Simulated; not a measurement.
Gas-phase electronic energies from the program, PBE0-D4/def2-TZVP geometries. CCSD(T)/CBS adds triple-zeta CCSD(T) − MP2 to the extrapolated MP2 energy (def2 sets, frozen cores). DFT in def2-TZVPP. B3LYP here is the variant with VWN-RPA as its local correlation; programs differ in this. For Ga, Se outer-core shells are correlated without core-valence functions, which leaves a few kJ/mol of doubt a bond. Scalar relativity is left out up to krypton. Each species was taken in one conformer, which may not be the lowest.

Reaction (formal exchange of groups at the Se–Si bond): `C[Se][SiH2][Se]C` + `[CH3][GaH2]` → `[CH3][GaH][Se]C` + `C[Se][SiH3]`

(1) Is it downhill or uphill in electronic energy at CCSD(T)/CBS, and by how much? (An estimate is asked.)

(2) What do these levels give: PBE-D4, PBE0-D4, B3LYP-D4, ωB97X-V, CCSD/def2-TZVPP, MP2/def2-QZVPP? (Best estimate.)

Largest T1 diagnostic among the species: 0.012.

Answers

(1) The calculation gave: Downhill: ΔE = -0.54 eV.

(2) Computed: PBE-D4 -0.50, PBE0-D4 -0.50, B3LYP-D4 -0.54, ωB97X-V -0.51, CCSD/def2-TZVPP -0.57, MP2/def2-QZVPP -0.52 eV.

In def2-TZVPP, CCSD(T) changes the Hartree–Fock value by +0.05 eV (the triples alone add +0.01 eV) and MP2 changes it by +0.08 eV. The D4 term adds +0.04 eV with B3LYP and +0.02 eV with PBE0; it sums over pairs of atoms, weighted by their polarisabilities, and B3LYP, whose exchange is more repulsive, gets the larger term.

Wall times of runs on species here (7 to 13 atoms): PBE-D4/def2-TZVPP single point (4 runs), 1.6 to 5.5 s each on 2 to 4 threads, plus one NVIDIA H100 GPU for one of the runs; PBE0-D4/def2-TZVP vibrational analysis (3 runs), 51 s to 4 min each on 2 to 4 threads. They ran on AMD EPYC 7R13 or Arm Neoverse V2 (where recorded). Some hosts and some GPUs were shared with other jobs. The program was a development build.
